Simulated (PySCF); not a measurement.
Precursor series Ti F-CH3. Gas-phase values, no solvent. One relaxed conformer stands for each flexible species; it need not be the lowest. All members: neutral, multiplicity 1. Level: TPSSh-D3(BJ)/def2-TZVP // BP86-D3(BJ)/def2-SVP (PySCF), beside PBE-D3(BJ)/def2-TZVP // BP86-D3(BJ)/def2-SVP (PySCF) at the same geometries.  Orbital energies are measured against the vacuum level.

```
species         LUMO, PBE (eV)  LUMO, TPSSh-D3(BJ) (eV)
--------------  --------------  -----------------------
[Ti(F)4]                 -4.10                    -3.72
[Ti(F)3(CH3)]            -3.62                    -3.11
[Ti(F)2(CH3)2]           -3.37                 withheld
[Ti(F)(CH3)3]            -2.99                    -2.36
[Ti(CH3)4]               -2.67                    -2.00
```

**Question.** Fit y = a + b·x, y being the LUMO at the first level, to the 4 complete rows by least squares, with x = the PBE value in eV. Give a, b and the rms residual, and predict the withheld value.

**Answer.** Means of the 4 rows: x̄ = -3.345, ȳ = -2.7975 eV. Σ(x − x̄)² = 1.2273 and Σ(x − x̄)(y − ȳ) = 1.476, so b = 1.203 and a = ȳ − b·x̄ = 1.227 eV. The rms residual is 0.015 eV. At x = -3.37 the line gives -2.83 eV. The run for [Ti(F)2(CH3)2] gave -2.78 eV, so the line is off by 0.05 eV, more than twice the rms residual.

Codes: PySCF.
